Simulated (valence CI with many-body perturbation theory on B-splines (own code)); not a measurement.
## Forbidden lines of Fr37+

Computed by relativistic CI+MBPT: four valence electrons over a frozen Dirac-Fock core [Kr] 4d10, a basis of 8 s, 8 p, 9 d, 9 f, 6 g, 3 h, 2 i functions for each j, with the one-electron correlation potential Σ1 (screened to all orders), the two-electron term Σ2, the three-electron term Σ3, Breit, model QED; selected single and double excitations, second order for the rest, scaled by the run's own slope (own B-spline code, finite nucleus).

No measured spectrum was set against this ion. As an estimate, large intervals hold to a few tenths of a per cent, small ones and those within an open d or f shell to about a per cent. Core correlation moves these levels by up to 6900 cm⁻¹, and in measured spectra 5 to 20 % of such shifts remained as error; rates that hang on mixing are uncertain with them. Only levels of the ground parity were solved; by the run's estimate the other parity begins above the list, which can be wrong where configurations are misplaced.

Lines 1 to 50 of 120 in falling wavelength, among levels below 283260 cm⁻¹, chosen from the decays that carry over 1 % of a level's rate. Wavelengths and rates use the calculated energies. Electric multipoles are in the length gauge, E1 and E2 with the static RPA response of the core. S is in atomic units (e²a₀⁴ for E2 and M2, e²a₀⁶ for E3), for M1 in squared Bohr magnetons. Weak lines are less certain than strong ones. Lines between different terms over intervals too small for the method are left out, as are lines whose strength nearly cancels. Where a level lies close to another of its J and parity, the split of strength between their lines is uncertain.

Levels are named by their leading jj configuration (3d3/2^4 stands for four electrons in 3d with j = 3/2), which in mixed levels can hold well under half, so a name can repeat and another be missing. Letters in brackets count levels of one name in rising energy.

```
λ vac (Å)                      Upper                      Lower  Type   A (s⁻¹)  S (a.u.)
    13440        (4f5/2^3 4f7/2) J=8        (4f5/2^3 4f7/2) J=7    M1  5.24e+00  8.02e+00
     8530        (4f5/2^3 4f7/2) J=7    (4f5/2^3 4f7/2) J=6 [a]    M1  4.02e+01  1.39e+01
     8084    (4f5/2^3 4f7/2) J=2 [b]    (4f5/2^3 4f7/2) J=3 [a]    M1  1.77e+01  1.74e+00
     7595  (4f5/2^2 4f7/2^2) J=0 [a]      (4f5/2^2 4f7/2^2) J=1    M1  7.74e+01  1.26e+00
     7121    (4f5/2^3 4f7/2) J=2 [a]    (4f5/2^3 4f7/2) J=1 [a]    M1  3.75e+01  2.51e+00
     6157    (4f5/2^3 4f7/2) J=3 [a]    (4f5/2^3 4f7/2) J=4 [a]    M1  8.77e+01  5.31e+00
     4314  (4f5/2^2 4f7/2^2) J=6 [b]  (4f5/2^2 4f7/2^2) J=5 [b]    M1  5.70e+01  2.20e+00
     4238    (4f5/2^3 4f7/2) J=2 [b]    (4f5/2^3 4f7/2) J=1 [a]    M1  5.55e+01  7.83e-01
     3531  (4f5/2^2 4f7/2^2) J=5 [c]  (4f5/2^2 4f7/2^2) J=4 [a]    M1  5.25e+02  9.43e+00
     3450    (4f5/2^3 4f7/2) J=4 [a]    (4f5/2^3 4f7/2) J=5 [a]    M1  2.13e+02  2.92e+00
     3435  (4f5/2^2 4f7/2^2) J=0 [a]    (4f5/2^3 4f7/2) J=1 [b]    M1  1.42e+02  2.14e-01
     3416      (4f5/2^2 4f7/2^2) J=9  (4f5/2^2 4f7/2^2) J=8 [a]    M1  2.17e+02  6.11e+00
     3397    (4f5/2^3 4f7/2) J=6 [a]    (4f5/2^3 4f7/2) J=5 [a]    M1  1.00e+03  1.90e+01
     3264              (4f5/2^4) J=0    (4f5/2^3 4f7/2) J=1 [a]    M1  7.08e-01  9.12e-04
     3239  (4f5/2^2 4f7/2^2) J=2 [c]    (4f5/2^3 4f7/2) J=1 [b]    M1  4.50e+02  2.83e+00
     3173  (4f5/2^2 4f7/2^2) J=5 [a]    (4f5/2^3 4f7/2) J=4 [b]    M1  4.28e+02  5.58e+00
     2874  (4f5/2^2 4f7/2^2) J=5 [b]    (4f5/2^3 4f7/2) J=4 [b]    M1  3.89e+02  3.77e+00
     2712  (4f5/2^2 4f7/2^2) J=5 [a]  (4f5/2^2 4f7/2^2) J=6 [a]    M1  1.21e+02  9.84e-01
     2644    (4f5/2^3 4f7/2) J=4 [b]    (4f5/2^3 4f7/2) J=3 [b]    M1  1.17e+03  7.24e+00
     2516  (4f5/2^2 4f7/2^2) J=8 [b]  (4f5/2^2 4f7/2^2) J=7 [a]    M1  6.16e+02  6.19e+00
     2491  (4f5/2^2 4f7/2^2) J=5 [b]  (4f5/2^2 4f7/2^2) J=6 [a]    M1  9.10e+01  5.74e-01
     2400  (4f5/2^2 4f7/2^2) J=3 [b]    (4f5/2^3 4f7/2) J=4 [b]    M1  1.75e+02  6.27e-01
     2377  (4f5/2^2 4f7/2^2) J=4 [a]    (4f5/2^3 4f7/2) J=5 [b]    M1  2.88e+02  1.29e+00
     2333              (4f5/2^4) J=2              (4f5/2^4) J=4    E2  3.31e-02  1.02e-02
     2319    (4f5/2^3 4f7/2) J=5 [b]    (4f5/2^3 4f7/2) J=6 [a]    M1  2.08e+02  1.06e+00
     2295    (4f5/2^3 4f7/2) J=5 [b]    (4f5/2^3 4f7/2) J=4 [a]    M1  9.96e+02  4.91e+00
     2240    (4f5/2^3 4f7/2) J=4 [c]    (4f5/2^3 4f7/2) J=5 [b]    M1  1.46e+02  5.47e-01
     2219    (4f5/2^3 4f7/2) J=4 [b]    (4f5/2^3 4f7/2) J=3 [a]    M1  6.66e+02  2.43e+00
     2094    (4f5/2^3 4f7/2) J=1 [a]              (4f5/2^4) J=2    M1  2.81e+03  2.87e+00
     2051    (4f5/2^3 4f7/2) J=1 [b]              (4f5/2^4) J=0    M1  3.57e+03  3.43e+00
     1939  (4f5/2^2 4f7/2^2) J=4 [b]    (4f5/2^3 4f7/2) J=4 [b]    M1  5.65e+02  1.37e+00
     1904  (4f5/2^2 4f7/2^2) J=5 [b]    (4f5/2^3 4f7/2) J=5 [b]    M1  2.31e+03  6.51e+00
     1802  (4f5/2^2 4f7/2^2) J=6 [a]    (4f5/2^3 4f7/2) J=6 [a]    M1  1.59e+03  4.49e+00
     1800    (4f5/2^3 4f7/2) J=6 [b]    (4f5/2^3 4f7/2) J=5 [b]    M1  5.35e+02  1.50e+00
     1792    (4f5/2^3 4f7/2) J=1 [b]    (4f5/2^3 4f7/2) J=2 [b]    M1  2.81e+02  1.80e-01
     1770  (4f5/2^2 4f7/2^2) J=7 [a]        (4f5/2^3 4f7/2) J=7    M1  3.16e+03  9.74e+00
     1767    (4f5/2^3 4f7/2) J=5 [a]              (4f5/2^4) J=4    M1  7.97e+03  1.79e+01
     1701  (4f5/2^2 4f7/2^2) J=8 [a]        (4f5/2^3 4f7/2) J=8    M1  4.98e+03  1.55e+01
     1696    (4f5/2^3 4f7/2) J=3 [a]              (4f5/2^4) J=2    M1  1.08e+03  1.37e+00
     1631    (4f5/2^3 4f7/2) J=4 [b]    (4f5/2^3 4f7/2) J=4 [a]    M1  9.55e+02  1.38e+00
     1627  (4f5/2^2 4f7/2^2) J=2 [a]    (4f5/2^3 4f7/2) J=2 [b]    M1  1.16e+03  9.27e-01
     1618    (4f5/2^3 4f7/2) J=2 [a]              (4f5/2^4) J=2    M1  3.28e+03  2.58e+00
     1609  (4f5/2^2 4f7/2^2) J=4 [a]    (4f5/2^3 4f7/2) J=3 [b]    M1  3.99e+03  5.55e+00
     1579  (4f5/2^2 4f7/2^2) J=6 [b]  (4f5/2^2 4f7/2^2) J=6 [a]    M1  7.10e+02  1.35e+00
     1567  (4f5/2^2 4f7/2^2) J=3 [a]    (4f5/2^3 4f7/2) J=2 [b]    M1  4.71e+02  4.70e-01
     1545    (4f5/2^3 4f7/2) J=4 [c]    (4f5/2^3 4f7/2) J=3 [b]    M1  1.07e+02  1.32e-01
     1510    (4f5/2^3 4f7/2) J=3 [b]              (4f5/2^4) J=2    M1  7.53e+03  6.73e+00
     1510  (4f5/2^2 4f7/2^2) J=8 [a]        (4f5/2^3 4f7/2) J=7    M1  2.50e+03  5.43e+00
     1502  (4f5/2^2 4f7/2^2) J=2 [a]    (4f5/2^3 4f7/2) J=3 [b]    M1  2.36e+03  1.49e+00
     1476  (4f5/2^2 4f7/2^2) J=2 [b]    (4f5/2^3 4f7/2) J=2 [b]    M1  4.92e+03  2.93e+00
```

Timing: the calculation behind this took 4.6 min on one thread of Intel Xeon at 2.3 GHz. The host was shared with other jobs.
